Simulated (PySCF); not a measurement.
Core-level binding energies of (Me)2Al-NH-SiH3

(Me)2Al-NH-SiH3, C2H10AlNSi.
Bonds: Al1–C2, Al1–C3, Al1–N4, N4–Si5. Hydrogens: H6, H7, H8 on C2; H9, H10, H11 on C3; H12 on N4; H13, H14, H15 on Si5.

Computed, not measured: delta-SCF UKS SCAN, pcX-2 on the ionised atom, pcseg-1 elsewhere, spin-free X2C (PySCF). Vertical ΔSCF values, vacuum level as zero.

**Question.** What binding energy does each computed site have?

**Answer.** 
| atom(s) | environment | level | binding energy (eV) | 2p1/2 (eV) | count |
| --- | --- | --- | --- | --- | --- |
| Si5 | silicon bonded to N and 3 H | Si 1s | 1846.58 | – | 1 |
| Al1 | aluminium bonded to 2 C and N | Al 1s | 1566.08 | – | 1 |
| N4 | nitrogen bonded to Al, Si and H | N 1s | 403.60 | – | 1 |
| C2/C3 | carbon bonded to Al and 3 H | C 1s | 289.62 | – | 2 |
| Si5 | silicon bonded to N and 3 H | Si 2p3/2 | 106.73 | 107.35 | 1 |

**Question.** Which effective nuclear charge Zeff reproduces each element's mean 1s value in the hydrogen-like formula E = 13.606 eV × Zeff²?

**Answer.** C (Z = 6): mean 289.6 eV, Zeff = 4.61, Z − Zeff = 1.39; N (Z = 7): mean 403.6 eV, Zeff = 5.45, Z − Zeff = 1.55; Al (Z = 13): mean 1566.1 eV, Zeff = 10.73, Z − Zeff = 2.27; Si (Z = 14): mean 1846.6 eV, Zeff = 11.65, Z − Zeff = 2.35. Means run over the listed sites, weighted by atom count.

**Question.** Which photon wavelength matches the C 1s of C2/C3 threshold?

**Answer.** λ = hc/E = 12398.42 eV Å / 289.62 eV = 42.809 Å.

Topologically equivalent atoms share the value of their first member; where this conformer doesn't relate them by symmetry, their own values could differ. Spin–orbit coupling isn't in the SCF: each 2p doublet comes from a relaxed spin-free hole plus a matrix of the shell (mean-field spin–orbit coupling and the ground-state 2p splitting), with 2p3/2 averaged over its two sublevels. 2p1/2 minus 2p3/2 (ligand field included): Si 0.62 eV. Geometry: PBE0-D3(BJ)/def2-SVP; no solvent, vibrations or thermal averaging.

The run took 26 s of wall time on one thread, Intel Xeon 6975P-C (x86_64), no GPU, shared host, and the process peaked at 0.57 GiB of memory.
